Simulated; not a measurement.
Ds, configuration [Rn] 5f14 6d9 7s1 (a chosen configuration; the ground configuration is not known).

All-electron calculation, Dirac Kohn-Sham, PBE, spin-unpolarised, spherical densities, point nucleus; open shells are shared between the two j in proportion to 2j + 1. Program: a radial shooting solver on a logarithmic mesh with Libxc functionals.

Energy parts (hartree):
| part | energy |
|---|---|
| total | -45194.6163 |
| kinetic | 64582.6266 |
| electron-nucleus | -125297.9649 |
| Hartree | 16200.8707 |
| exchange-correlation | -680.1488 |

Orbitals (lengths in bohr, moments of r in powers of bohr; r(max) is where P^2 peaks; r(90%) holds 90 % of the orbital's charge):
1s1/2: occ. 2; eigenvalue (hartree) -6743.076; r(90%) 0.0192; r(max) 0.005465; <r> 0.01008; small-component weight 1.99e-01
2s1/2: occ. 2; eigenvalue (hartree) -1357.933; r(90%) 0.0669; r(max) 0.03564; <r> 0.04145; small-component weight 4.89e-02
2p1/2: occ. 2; eigenvalue (hartree) -1314.245; r(90%) 0.0568; r(max) 0.02363; <r> 0.03247; small-component weight 4.90e-02
2p3/2: occ. 4; eigenvalue (hartree) -952.8773; r(90%) 0.0743; r(max) 0.03534; <r> 0.04557; small-component weight 3.74e-02
3s1/2: occ. 2; eigenvalue (hartree) -361.4148; r(90%) 0.163; r(max) 0.1025; <r> 0.1098; small-component weight 1.71e-02
3p1/2: occ. 2; eigenvalue (hartree) -342.1052; r(90%) 0.156; r(max) 0.09374; <r> 0.1020; small-component weight 1.71e-02
3p3/2: occ. 4; eigenvalue (hartree) -255.0521; r(90%) 0.188; r(max) 0.1165; <r> 0.1253; small-component weight 1.36e-02
3d3/2: occ. 4; eigenvalue (hartree) -227.7987; r(90%) 0.167; r(max) 0.08818; <r> 0.1069; small-component weight 1.35e-02
3d5/2: occ. 6; eigenvalue (hartree) -212.6728; r(90%) 0.175; r(max) 0.09376; <r> 0.1133; small-component weight 1.28e-02
4s1/2: occ. 2; eigenvalue (hartree) -101.8752; r(90%) 0.338; r(max) 0.2273; <r> 0.2359; small-component weight 6.62e-03
4p1/2: occ. 2; eigenvalue (hartree) -92.85855; r(90%) 0.337; r(max) 0.2223; <r> 0.2322; small-component weight 6.50e-03
4p3/2: occ. 4; eigenvalue (hartree) -68.24777; r(90%) 0.397; r(max) 0.2641; <r> 0.2751; small-component weight 5.17e-03
4d3/2: occ. 4; eigenvalue (hartree) -55.07381; r(90%) 0.394; r(max) 0.2501; <r> 0.2667; small-component weight 4.94e-03
4d5/2: occ. 6; eigenvalue (hartree) -51.04700; r(90%) 0.409; r(max) 0.2609; <r> 0.2782; small-component weight 4.66e-03
4f5/2: occ. 6; eigenvalue (hartree) -33.73679; r(90%) 0.393; r(max) 0.2139; <r> 0.2577; small-component weight 4.31e-03
4f7/2: occ. 8; eigenvalue (hartree) -32.56169; r(90%) 0.400; r(max) 0.2185; <r> 0.2631; small-component weight 4.20e-03
5s1/2: occ. 2; eigenvalue (hartree) -25.71764; r(90%) 0.660; r(max) 0.4544; <r> 0.4690; small-component weight 2.47e-03
5p1/2: occ. 2; eigenvalue (hartree) -21.81572; r(90%) 0.679; r(max) 0.4605; <r> 0.4788; small-component weight 2.35e-03
5p3/2: occ. 4; eigenvalue (hartree) -14.89025; r(90%) 0.799; r(max) 0.5398; <r> 0.5641; small-component weight 1.81e-03
5d3/2: occ. 4; eigenvalue (hartree) -9.44920; r(90%) 0.865; r(max) 0.5599; <r> 0.5998; small-component weight 1.57e-03
5d5/2: occ. 6; eigenvalue (hartree) -8.46486; r(90%) 0.903; r(max) 0.5825; <r> 0.6259; small-component weight 1.46e-03
6s1/2: occ. 2; eigenvalue (hartree) -4.34924; r(90%) 1.37; r(max) 0.9106; <r> 0.9741; small-component weight 7.04e-04
6p1/2: occ. 2; eigenvalue (hartree) -3.01247; r(90%) 1.50; r(max) 0.9636; <r> 1.051; small-component weight 6.03e-04
5f5/2: occ. 6; eigenvalue (hartree) -2.12371; r(90%) 1.13; r(max) 0.6350; <r> 0.7452; small-component weight 1.02e-03
5f7/2: occ. 8; eigenvalue (hartree) -1.92712; r(90%) 1.16; r(max) 0.6480; <r> 0.7638; small-component weight 9.81e-04
6p3/2: occ. 4; eigenvalue (hartree) -1.66352; r(90%) 1.87; r(max) 1.165; <r> 1.299; small-component weight 3.97e-04
7s1/2: occ. 1; eigenvalue (hartree) -0.30007; r(90%) 3.90; r(max) 2.215; <r> 2.638; small-component weight 9.03e-05
6d3/2: occ. 3.6; eigenvalue (hartree) -0.26726; r(90%) 2.84; r(max) 1.444; <r> 1.839; small-component weight 1.98e-04
6d5/2: occ. 5.4; eigenvalue (hartree) -0.17896; r(90%) 3.19; r(max) 1.544; <r> 2.032; small-component weight 1.63e-04

The highest occupied level is 6d5/2 at -4.870 eV. Summed over all electrons, <r^2> = 80.14 bohr^2, which gives a Langevin (diamagnetic) susceptibility term of -63.5 x 10^-6 cm^3/mol. The density falls to 0.001 e/bohr^3 at r = 4.45 bohr.

Time and hardware: the calculation behind this took 3.5 s of wall time on one thread (processor not recorded).
